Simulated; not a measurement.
Consider the redistribution: `C=N[Si](O)(F)Cl` + `O[SiH2][SiH2]Br` → `O[Si](F)(Cl)Br` + `C=N[SiH2][SiH2]O`.

Computed with an electronic-structure code on PBE0-D4/def2-TZVP structures; ΔE is electronic, products minus reactants. CCSD(T)/CBS is the MP2 limit (def2-TZVPP, def2-QZVPP) plus CCSD(T) − MP2 in def2-TZVPP, frozen cores. Functionals use def2-TZVPP. HSE06 is defined as in plane-wave codes. For Br outer-core shells are correlated without core-valence functions, which leaves a few kJ/mol of doubt a bond. Scalar relativity is left out up to krypton. One conformer a species, not always the lowest.

```csv
level,ΔE (kcal/mol),difference from CCSD(T)/CBS
revPBE-D4,4.9,-1.5
B97M-V,5.6,-0.8
ωB97M-V,6.2,-0.2
PBE,5.3,-1.1
r2SCAN0,6.8,0.4
HSE06,6.3,-0.1
HF/def2-SVP,8.8,2.4
HF/def2-TZVPP,9.1,2.7
SCS-MP2/def2-TZVPP,6.1,-0.3
HF/CBS(def2),9.1,2.7
CCSD(T)/CBS,6.4,0
```

Largest T1 diagnostic among the species: 0.013.

At CCSD(T), def2-SVP lies −0.8 kcal/mol from the extrapolated value and def2-TZVPP −0.1 kcal/mol. From PBE to PBE0 (25 % exact exchange), in def2-TZVPP and without D4, ΔE moves by +0.9 kcal/mol. In def2-TZVPP, CCSD(T) changes the Hartree–Fock value by −2.8 kcal/mol (the triples alone add −0.5 kcal/mol) and MP2 changes it by −3.4 kcal/mol.

CCSD(T)/CBS has its own doubt, a few kJ/mol and more with outer-core shells, so smaller differences from it don't rank the levels.

Wall-clock times of runs on species here (6 to 12 atoms): revPBE-D4/def2-TZVPP single point (4 runs), 1.6 to 2.4 s each; CCSD(T)/def2-SVP single point (4 runs), 4.3 to 6 s each; MP2/def2-QZVPP single point (4 runs), 17 to 27 s each; CCSD(T)/def2-TZVPP single point (4 runs), 2.2 to 3.3 min each. They ran on 4 threads of Arm Neoverse V1 or Arm Neoverse V2 (where recorded). Some hosts were shared, so the times are rough. The program was a development build.
